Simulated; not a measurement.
Reaction (germylene loss): `C[Si](F)(Cl)[GeH3]` → `C[SiH](F)Cl` + `[GeH2]`

Gas-phase electronic energies from the program, PBE0-D4/def2-TZVP geometries. CCSD(T)/CBS adds triple-zeta CCSD(T) − MP2 to the extrapolated MP2 energy (def2 sets, frozen cores). DFT in def2-TZVPP. B3LYP here is the variant with VWN-RPA as its local correlation; programs differ in this. For Ge outer-core shells are correlated without core-valence functions, which leaves a few kJ/mol of doubt a bond. Scalar relativity is left out up to krypton.

`C[Si](F)(Cl)[GeH3]`:

```xyz
11

C    -0.023   -1.274   -1.240
Si   -0.671   -0.333    0.215
F    -2.155    0.160   -0.123
Cl   -0.821   -1.607    1.822
Ge    0.617    1.554    0.877
H     0.025   -0.628   -2.120
H    -0.678   -2.120   -1.463
H     0.979   -1.656   -1.033
H     0.714    2.569   -0.275
H    -0.025    2.235    2.093
H     2.038    1.100    1.247
```

`C[SiH](F)Cl`:

```xyz
8

C     0.926   -0.047   -0.405
Si   -0.711    0.089    0.432
F    -1.262    1.576    0.280
Cl   -2.065   -1.165   -0.451
H     1.644    0.639    0.052
H     1.315   -1.064   -0.318
H     0.835    0.198   -1.465
H    -0.681   -0.226    1.875
```

`[GeH2]`:

```xyz
3

Ge    0.009    0.417   -0.620
H    -0.181   -1.137   -0.316
H     0.172    0.720    0.937
```

| level | ΔE (kJ/mol) |
| --- | --- |
| LDA (SPW92) | 222.2 |
| B3LYP-D4 | 166.6 |
| MP2/def2-TZVPP | 194.5 |
| SCS-MP2/def2-TZVPP | 177.2 |

(1) What does CCSD(T)/CBS give? (An estimate is asked.)

Largest T1 diagnostic among the species: 0.012.

Answers

(1) Computed: +179.5 kJ/mol. The listed levels differ from it by 42.7, -12.9, 15.0, -2.3 kJ/mol.

In def2-TZVPP, CCSD(T) changes the Hartree–Fock value by +43.2 kJ/mol (the triples alone add +6.5 kJ/mol) and MP2 changes it by +56.4 kJ/mol. At CCSD(T), def2-SVP lies −12.2 kJ/mol from the extrapolated value and def2-TZVPP +1.8 kJ/mol. From BLYP to BHLYP (50 % exact exchange), in def2-TZVPP and without D4, ΔE moves by +19.3 kJ/mol.

CCSD(T)/CBS has its own doubt, a few kJ/mol and more with outer-core shells, so smaller differences from it don't rank the levels.

Wall times of runs on species here (3 to 11 atoms): CCSD(T)/def2-SVP single point (3 runs), 0.55 to 10 s each; PBE0-D4/def2-TZVPP single point (3 runs), 0.55 to 5.5 s each; B3LYP-D4/def2-TZVPP single point (3 runs), 0.7 to 8.5 s each; PBE0-D4/def2-TZVP relaxation (3 runs), 2.7 to 48 s each; CCSD(T)/def2-TZVPP single point (3 runs), 1.2 s to 4.5 min each; PBE0-D4/def2-TZVP vibrational analysis (3 runs), 3 s to 4.2 min each. They ran on 2 to 4 threads of Intel Xeon Platinum 8259CL (where recorded). Some hosts were shared with other jobs. The program was a development build.
